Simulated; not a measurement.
C$_{3}$H$_{7}$FSi (`C=CC[SiH2]F`). The species carries charge 0 and has multiplicity 1. All single points use the PBE0-D4/def2-TZVP geometry. It is one conformer, not always the lowest.

```xyz
12

C    -1.914    0.401    0.338
C    -0.989   -0.023   -0.515
C     0.402    0.509   -0.612
Si    1.513   -0.598    0.406
F     3.051   -0.209    0.169
H    -2.895   -0.057    0.379
H    -1.726    1.227    1.017
H    -1.228   -0.857   -1.172
H     0.468    1.528   -0.220
H     0.757    0.522   -1.647
H     1.343   -2.018    0.008
H     1.219   -0.427    1.849
```

(1) What is the dipole moment at B3LYP/def2-TZVPP? (An estimate is asked.)

(2) And with PBE, r2SCAN, ωB97M-V? (Estimate.)

(3) Give the Mulliken charges with B3LYP, PBE, r2SCAN in def2-TZVPP. (Estimate.)

Answers

(1) The calculation gave: 1.40 D, with components (-1.35, 0.15, -0.35) D in this frame, pointing from negative to positive charge.

(2) The program gave: PBE 1.34 D, r2SCAN 1.35 D, ωB97M-V 1.39 D.

(3) The calculation gave: 
| atom | B3LYP | PBE | r2SCAN |
| --- | --- | --- | --- |
| C1 | -0.22 | -0.20 | -0.20 |
| C2 | -0.14 | -0.14 | -0.11 |
| C3 | -0.20 | -0.17 | -0.15 |
| Si4 | 0.59 | 0.51 | 0.60 |
| F5 | -0.34 | -0.29 | -0.34 |
| H6 | 0.11 | 0.10 | 0.09 |
| H7 | 0.09 | 0.08 | 0.07 |
| H8 | 0.12 | 0.10 | 0.09 |
| H9 | 0.09 | 0.09 | 0.07 |
| H10 | 0.09 | 0.09 | 0.07 |
| H11 | -0.09 | -0.08 | -0.09 |
| H12 | -0.09 | -0.08 | -0.09 |

B3LYP here is the variant with VWN-RPA as its local correlation; programs differ in this.

Wall times of runs on this molecule (12 atoms): PBE0-D4/def2-TZVPP single point, 4.6 s on 2 threads; PBE0-D4/def2-TZVP relaxation, 7.5 s on one NVIDIA H100 GPU, with 2 threads; B97M-V/def2-TZVPP single point, 11 s on 2 threads; wB97M-V/def2-TZVPP single point, 14 s on 2 threads; PBE0-D4/def2-TZVP vibrational analysis, 81 s on one NVIDIA H100 GPU, with 2 threads. The processor was AMD EPYC 7R13. The hosts and some GPUs were shared, and the program was a development build.
